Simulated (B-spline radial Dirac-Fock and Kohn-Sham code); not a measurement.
# Rf¹¹⁺: eigenvalues, ΔSCF and the reference

System: the Rf¹¹⁺ ion in the configuration [Rn] 5f7 (tabulated as the ground configuration, which this calculation does not bear out).

The density-functional columns are spherical, spin-unpolarised Dirac-Kohn-Sham results without Breit or QED terms: −ε is minus the orbital energy of the initial state and ΔSCF the difference of two total energies. The reference in the last column comes from ΔSCF Dirac-Fock with Breit, self-energy and vacuum polarisation, finite nucleus, configuration average. All numbers are from a radial finite-basis atomic code, in eV; a selection of levels is shown. For the 1s level of heavy atoms much of the gap between ΔSCF and the reference is the Breit and QED part, -1144.7 eV here; for other levels the error of the functional can be larger.

```
level    LDA −ε  LDA ΔSCF  Dirac-Fock
    K  157219.4  158182.6    157022.9
   L1   31017.7   31211.4     31204.4
   L2   30116.6   30375.1     30199.3
   L3   22933.6   23116.3     23099.2
   M1    8284.5    8346.7      8423.0
   M2    7855.5    7923.5      7961.7
   M3    6148.6    6204.2      6261.7
   M4    5472.3    5539.2      5558.7
   M5    5155.1    5218.1      5246.2
   N1    2410.7    2440.4      2497.9
   N2    2207.2    2237.3      2281.0
   N3    1734.7    1761.3      1806.9
   N4    1414.0    1441.2      1469.7
   N5    1332.2    1358.5      1387.6
   N6     909.9     938.0       942.4
   N7     886.6     914.2       919.7
   O1     729.2     746.2       767.7
   O2     642.0     658.7       673.3
   O3     511.8     527.0       545.1
   O4     382.8     397.3       403.0
   O5     363.0     377.1       383.3
 O6,7     210.2     222.8       220.6
   P1     256.4     266.8       270.1
   P2     224.5     234.4       232.5
   P3     192.5     201.4       199.7
```
